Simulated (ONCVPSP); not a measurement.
# Am: one change to an ONCV potential, before and after

americium (Am), optimised norm-conserving Vanderbilt (ONCV), made with ONCVPSP 4.0.1 (PBE, scalar-relativistic). Core [Xe] 4f14 5d10, reference 5f7 6s2 6p6 7s1 7p1. Waves: 6s+7s: rc 2.30 bohr, ncon 4, nbas 8, qcut 6.4 1/bohr, 2 projectors; 6p+7p: rc 3.35 bohr, ncon 4, nbas 8, qcut 4.7 1/bohr, 2 projectors; d scattering state at 0.23 Ha: rc 2.50 bohr, ncon 3, nbas 7, qcut 4.4 1/bohr, 2 projectors, debl 1.7 Ha; 5f: rc 1.20 bohr, ncon 4, nbas 7, qcut 10 1/bohr, 2 projectors, debl 1.8 Ha. Local part: polynomial inside 0.85 bohr (lpopt 5, dvloc0 4 Ha). Core correction: polynomial model core, fcfact 0.55.

In the d channel the program set the typed energies aside and used 0.050, 1.750 Ha.

Change: local potential polynomial inside 0.85 bohr (lpopt 5, dvloc0 9 Ha).

Cutoffs: the cutoffs (Ha) at which the residual kinetic energy of the hardest occupied pseudo-wave falls to 1 and 0.1 mHa per electron; they do not see the model core or the augmentation charge, which bear on the density cutoff. Errors are all-electron minus pseudo energies relative to the spin-unpolarised reference configuration.

Task: What does the change do?

Result: The potential gets neither clearly harder nor softer (86 Ha and 138 Ha → 86 Ha and 138 Ha); the bound ghosts move from d, p, s to p, s; the lowest positive-energy flag moves from s at 110.8 eV to d at 12.9 eV; the errors of the 4 common tests hardly move. In the separable form a ghost depends on how the local part lies against the semilocal potential of the channel, so the choice of the local part can create or remove one.

| quantity | base | changed |
| --- | --- | --- |
| cutoff, loose | 86 Ha | 86 Ha |
| cutoff, tight | 138 Ha | 138 Ha |
| bound ghosts | s, p, d | s, p |
| GHOST(+) flags under 300 eV | s at 110.8 eV | d at 12.9 eV |
| error for 5f7 6s2 6p6 7s2 7p0, meV [ΔE -3.07 eV] | +2.4 | +2.4 |
| error for 5f7 6s2 6p6 7s1 7p0, meV [ΔE 3.33 eV] | -2.4 | -2.4 |
| error for 5f7 6s2 6p6 7s0 7p0, meV [ΔE 15.20 eV] | -9.2 | -9.2 |
| error for 5f7 6s2 6p6 7s0 7p1, meV [ΔE 7.33 eV] | -4.8 | -4.8 |
| s: phases at 2.34 bohr within 0.05 rad from the reference energy up to (Ha; the scan ends near 5) | 3.5 | 4.2 |
| p: phases at 3.39 bohr within 0.05 rad from the reference energy up to (Ha; the scan ends near 5) | 2.0 | 2.1 |
| d: phases at 2.54 bohr within 0.05 rad from the reference energy up to (Ha; the scan ends near 5) | to the end of the scan | to the end of the scan |
| f: phases at 1.22 bohr within 0.05 rad from the reference energy up to (Ha; the scan ends near 5) | to the end of the scan | to the end of the scan |
| rms error of d²Exc/dni dnj with the model core, mHa | 0.89 | 0.89 |

 A true bound ghost makes a file unfit for plane-wave use even where its test errors are small: the radial tests pick states by their node count and pass the ghost by.

The phases are scanned on a grid, which can step over a narrow ghost, so a range of agreement may be shorter than given.

Of two timed runs behind this, the shorter needed 8.9 s of wall time and the longer 9.4 s, on one thread (processor not recorded).
